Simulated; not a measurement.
Mean bond length (Å) of eight boron compounds: PBE-D3(BJ) beside B3LYP-D3(BJ), computed with an electronic-structure code for isolated molecules in the bases named; differences from unrounded values. The eight are the first of their class met in an unordered collection, after screening for sound electronic states; none was chosen by its value. Each level has its own optimised geometry.

| molecule | basis | B3LYP-D3(BJ) | PBE-D3(BJ) | difference |
|---|---|---|---|---|
| B(vinyl)(OH)2 (C2H5BO2), SMILES OB(C=C)O | def2-SVP | 1.207 | 1.215 | 0.008 |
| B(All)(F)(OH) (C3H6BFO), SMILES C=CCB(O)F | def2-SVP | 1.234 | 1.241 | 0.007 |
| B(F)(SeH)2 (BFH₂Se₂), SMILES FB([SeH])[SeH] | def2-SVP | 1.638 | 1.645 | 0.007 |
| B(H)(Cl)2(MeCN) (C2H4BCl2N), SMILES CC#N.B(Cl)Cl (of its parts, which are bonded in the computed structure), neutral, multiplicity 1 | def2-SVP | 1.376 | 1.380 | 0.004 |
| B(CCH)(Me)2 (C₄H₇B), SMILES C#CB(C)C | def2-SVP | 1.236 | 1.242 | 0.006 |
| B(Br)(Me)(NH2) (CH5BBrN), SMILES B(C)(Br)N | def2-SVP | 1.283 | 1.288 | 0.006 |
| B(H)2(OH)(MeCN) (C₂H₆BNO), SMILES BO.CC#N (of its parts, which are bonded in the computed structure), neutral, multiplicity 1 | def2-SVP | 1.245 | 1.245 | 0.000 |
| CH3BBr2, SMILES CB(Br)Br | def2-SVP | 1.452 | 1.457 | 0.005 |

PBE-D3(BJ) lies below B3LYP-D3(BJ) in 0 and above it in 7 of the eight; the mean signed difference is 0.005 and the largest 0.008 Å.
